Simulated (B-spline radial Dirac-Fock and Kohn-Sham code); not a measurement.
Compton profile of Ac²²⁺

System: actinium as Ac²²⁺, [Kr] 4d10 4f14 5s2 5p5.

Input file task.json (cfg lists n, l and occupation; rrms is the nuclear radius in fm):

```json
{"items": [{
  "Z": 89,
  "q": 22,
  "cfg": [[1, 0, 2], [2, 0, 2], [2, 1, 6], [3, 0, 2], [3, 1, 6], [3, 2, 10], [4, 0, 2], [4, 1, 6], [4, 2, 10], [4, 3, 14], [5, 0, 2], [5, 1, 5]],
  "A": 227,
  "rrms": 5.6697,
  "do": ["scatter"],
  "s": [0.0, 0.05, 0.1, 0.15, 0.2, 0.25, 0.3, 0.35, 0.4, 0.45, 0.5, 0.6, 0.7, 0.8, 0.9, 1.0, 1.1, 1.2, 1.4, 1.6, 1.8, 2.0, 2.5, 3.0, 3.5, 4.0, 5.0, 6.0],
  "pz": [0, 0.1, 0.2, 0.3, 0.4, 0.5, 0.6, 0.8, 1.0, 1.2, 1.4, 1.6, 1.8, 2.0, 2.5, 3.0, 4.0, 5.0, 7.0, 10.0, 15.0, 20.0, 30.0, 40.0, 60.0, 100.0],
  "hv_scatter": [2000, 5000, 10000, 17479.3, 30000, 200000, 500000, 1000000]
}]}
```

Launch: `python xray_run.py task.json out`

Method: the impulse approximation on Dirac-Fock orbitals of the configuration average with a finite nucleus. Computed with a radial atomic solver. pz is in atomic units of momentum; subshell profiles are per electron, for a selection of subshells; open shells are spread over both j values by their weights.

```
 pz   J total   J 2p3/2   J 4p1/2   J 4d3/2   J 5p3/2
  0     4.063    0.0158    0.0763    0.0616     0.160
0.3     4.049    0.0158    0.0763    0.0616     0.160
0.4     4.038    0.0158    0.0763    0.0616     0.160
0.5     4.023    0.0158    0.0763    0.0616     0.160
0.6     4.005    0.0158    0.0763    0.0616     0.160
0.8     3.960    0.0158    0.0763    0.0616     0.158
  1     3.902    0.0158    0.0762    0.0616     0.156
1.2     3.832    0.0158    0.0760    0.0616     0.152
1.4     3.750    0.0158    0.0758    0.0616     0.145
1.6     3.659    0.0158    0.0755    0.0616     0.137
1.8     3.560    0.0158    0.0751    0.0615     0.127
  2     3.457    0.0158    0.0745    0.0615     0.116
2.5     3.194    0.0158    0.0723    0.0612    0.0844
  3     2.954    0.0158    0.0689    0.0605    0.0549
  4     2.586    0.0158    0.0585    0.0574    0.0214
  5     2.301    0.0158    0.0451    0.0512    0.0153
  7     1.709    0.0157    0.0204    0.0327    0.0116
 10     1.019    0.0154   0.00615    0.0104   0.00236
 15    0.5098    0.0142   0.00484   0.00244   0.00142
 20    0.2888    0.0121   0.00216   0.00225  0.000508
 30    0.1151   0.00729  0.000327  0.000859  0.000106
 40   0.05517   0.00373  0.000292  0.000225  8.85e-05
 60   0.01809  0.000855  0.000124  1.83e-05  2.41e-05
100  0.004179  6.27e-05  1.51e-05    < 1e-6  1.62e-06
```

J(0) = 4.063. The 5p3/2 subshell gives the largest part, 13 %.

Mean momentum ⟨p⟩ by subshell (a.u.): 1s1/2 105, 2s1/2 37.2, 2p1/2 48.4, 2p3/2 39.8, 3s1/2 18.6, 3p1/2 22.1, 3p3/2 19.5, 3d3/2 23.4, 3d5/2 22.6, 4s1/2 9.90, 4p1/2 11.1, 4p3/2 10.1, 4d3/2 11.3, 4d5/2 11.0, 4f5/2 12.0, 4f7/2 11.8, 5s1/2 5.32, 5p1/2 5.79, 5p3/2 5.39.
